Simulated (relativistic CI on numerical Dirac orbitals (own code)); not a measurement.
## Hyperfine structure of N IV, mass number 15

Method of calculation: Dirac-Coulomb-Breit CI, orbitals from a KLI potential per configuration, model QED (radiative potential, 1s self-energy scaled to tabulated hydrogen-like ionisation energies), valence Slater integrals scaled by 0.85, P86 correlation energy added to each configuration (own radial code, finite nucleus).

Configuration list (outside the closed core 1s2): 2s2, 2s 2p, 2p2, 2p 3s, 2p 3p, 2s 3s, 2s 3p, 2s 3d, 2s 4s, 2s 4p, 2s 4d, 2s 4f, 3s2, 3s 3p, 3p2. Levels of other configurations are missing.

Nuclear spin I = 1/2, μ = -0.28306 μN (tables of Stone and Pyykkö). The electronic factors are computed for point nuclear moments, without core polarisation, which can matter for s and p electrons and can dominate for d and f shells.

| Level | E (cm⁻¹) | A (MHz) |
| --- | --- | --- |
| 2s 2p 3P°_1 | 67865 | -1159 |
| 2s 2p 3P°_2 | 68003 | -967.6 |
| 2s 2p 1P°_1 | 130862 | -297 |
| 2p2 3P_1 | 177350 | 0.7927 |
| 2p2 3P_2 | 177468 | -182 |
| 2p2 1D_2 | 192763 | -293.5 |
| 2s 3s 3S_1 | 376091 | -2183 |
| 2s 3p 1P°_1 | 405438 | -425.2 |

Levels with J = 0, under 50 % of one LS term, or S terms without an open s electron are left out. Small factors come from cancelling terms and can be off by tens of per cent or more.

Correlation outside the listed configurations is missing or only estimated. Rates and lifetimes follow the computed energies, as ν³ (E1, M1) or ν⁵ (E2), and can be off by large factors. Over the whole run, shown here or not, 41 excited levels up to 521863 cm⁻¹ could be paired with measured ones (the extract of the measured tables used here holds 51 up to that energy). Computed and measured energies differ by 1386 cm⁻¹ on average and 9727 at most. Of these pairs 2 are doubtful; for the other 39 the mean difference is 1072 cm⁻¹ and the largest 3900. Levels without a partner can miss by more.

The 5 pairs that miss most, in cm⁻¹ above the ground level. Purity is the weight of the leading LS term in the computed level. A pair is called doubtful where the pairing or the tabulated value may be wrong.

| Level | Measured | Computed | Miss | Purity (%) | Paired by | Pairing |
| --- | --- | --- | --- | --- | --- | --- |
| 2p2 1D_2 | 188882 | 192763 | +3880 | 99 | term | no doubt found |
| 2s 3s 1S_0 | 388855 | 386270 | -2585 | 96 | term | no doubt found |
| 2p 3p 3S_1 | 498046 | 488318 | -9727 | 73 | term | doubtful: the tabulated value was read from a scan |
| 2p 3p 1S_0 | 515570 | 519469 | +3900 | 77 | term | no doubt found |
| 2s 4f 1F°_3 | 521863 | 516576 | -5286 | 100 | term | doubtful: the tabulated value was read from a scan |

Measured levels: Moore, Selected Tables of Atomic Spectra, NSRDS-NBS 3, section 4. The table was read from a scan.

Question: Give the hyperfine levels of 2s 2p 3P°_1 relative to its centre of gravity.

Answer: With K = F(F + 1) − I(I + 1) − J(J + 1), E = AK/2: F = 1/2: 1159, F = 3/2: -579.7 MHz.

Timing: the calculation behind this took 0.53 s on one thread (processor not recorded).
